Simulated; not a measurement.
Ionisation ladder of francium, from Fr to Fr21+. Each ion is in the ground configuration listed by NIST, and IE = E(next ion) - E(this ion). All-electron calculation, Dirac Kohn-Sham, exchange-only PBE, spin-unpolarised, spherical densities, finite nucleus; open shells fill j = l - 1/2 first; Fermi nuclear charge, rms radius 5.6951 fm. Program: a radial shooting solver on a logarithmic mesh with Libxc functionals.

| species | configuration | E (hartree) | IE, Delta-SCF (eV) | <r> HOMO (bohr) | IE, NIST (eV) | kind | error (eV) |
|---|---|---|---|---|---|---|---|
| Fr | [Rn] 7s1 | -24313.0581 | 3.743 | 5.77 | 4.073 | exp. | -0.329 |
| Fr+ | [Rn] | -24312.9205 | 19.617 | 2.35 | 22 | semi-emp. | -2.783 |
| Fr2+ | [Hg] 6p5 | -24312.1996 | 29.019 | 2.25 | 34 | semi-emp. | -4.481 |
| Fr3+ | [Hg] 6p4 | -24311.1331 | 39.007 | 2.16 | 39 | theory | -0.093 |
| Fr4+ | [Hg] 6p3 | -24309.6996 | 49.500 | 2.09 | 50 | theory | -0.500 |
| Fr5+ | [Hg] 6p2 | -24307.8806 | 67.222 | 1.85 | 67 | theory | +0.222 |
| Fr6+ | [Hg] 6p1 | -24305.4102 | 79.582 | 1.80 | 80 | theory | -0.418 |
| Fr7+ | [Hg] | -24302.4856 | 108.27 | 1.61 | 106 | theory | +2.3 |
| Fr8+ | [Xe] 4f14 5d10 6s1 | -24298.5066 | 122.50 | 1.58 | 120 | theory | +2.5 |
| Fr9+ | [Xe] 4f14 5d10 | -24294.0047 | 178.14 | 1.01 | 179 | theory | -0.9 |
| Fr10+ | [Xe] 4f14 5d9 | -24287.4581 | 199.89 | 0.994 | 200 | theory | -0.1 |
| Fr11+ | [Xe] 4f14 5d8 | -24280.1123 | 222.18 | 0.978 | 222 | theory | +0.1 |
| Fr12+ | [Xe] 4f14 5d7 | -24271.9471 | 245.00 | 0.963 | 245 | theory | 0.0 |
| Fr13+ | [Xe] 4f14 5d6 | -24262.9437 | 268.30 | 0.949 | 269 | theory | -0.7 |
| Fr14+ | [Xe] 4f14 5d5 | -24253.0837 | 292.09 | 0.936 | 293 | theory | -0.9 |
| Fr15+ | [Xe] 4f14 5d4 | -24242.3497 | 323.22 | 0.903 | 324 | theory | -0.8 |
| Fr16+ | [Xe] 4f14 5d3 | -24230.4716 | 348.38 | 0.891 | 349 | theory | -0.6 |
| Fr17+ | [Xe] 4f14 5d2 | -24217.6690 | 373.96 | 0.880 | 375 | theory | -1.0 |
| Fr18+ | [Xe] 4f14 5d1 | -24203.9262 | 399.96 | 0.869 | 400 | theory | 0.0 |
| Fr19+ | [Xe] 4f14 | -24189.2279 | 511.69 | 0.797 | 530 | theory | -18.3 |
| Fr20+ | [Kr] 4d10 4f14 5s2 5p5 | -24170.4236 | 540.29 | 0.790 | 560 | theory | -19.7 |
| Fr21+ | [Kr] 4d10 4f14 5s2 5p4 | -24150.5684 | 569.18 | 0.783 | 590 | theory | -20.8 |

Reference values: NIST Atomic Spectra Database (exp. = measured, semi-emp. = semi-empirical, theory = theoretical value adopted there). Errors are taken from the NIST values before rounding. The ionisation energy per charge of the ion left behind rises most, in proportion, at Fr+ ([Rn]), from 3.743 to 9.808 eV. Against the entries that are not theoretical the mean signed error is -11.3 % and the largest -13.4 %. Spin polarisation and multiplet splitting are left out, so open shells lie too high by an amount that depends on their filling.

Beside tabulated values, note that spin-unpolarised runs miss the spin-polarisation part of the exchange energy of open shells.

Time and hardware: 23 timed runs behind this took 0.13 to 0.19 s of wall time each (median 0.17 s), on one thread (processor not recorded).
